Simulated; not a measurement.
Q: Coulomb parameter of the 5f shell of the americium ion Am2+ in the model configuration [Rn] 5f6 7s1, as a second difference U = [E(n + 0.5) + E(n - 0.5) - 2 E(n)] / (0.5)^2 with all orbitals relaxed. "Bare": the charge of the atom changes with n. "Screened": the 7s shell takes up the change at fixed total charge, which measures U(5f,5f) + U(7s,7s) - 2 U(5f,7s). All-electron calculation, Dirac Kohn-Sham, PBEsol, spin-unpolarised, spherical densities, finite nucleus; open shells are shared between the two j in proportion to 2j + 1; Fermi nuclear charge, rms radius 5.9048 fm. Program: a radial shooting solver on a logarithmic mesh with Libxc functionals. Estimate both.

A: U(bare) = 13.371 eV, U(screened by 7s) = 3.710 eV.

Cost: 5 timed runs behind this needed 0.22 s of wall time each, on one thread (processor not recorded).
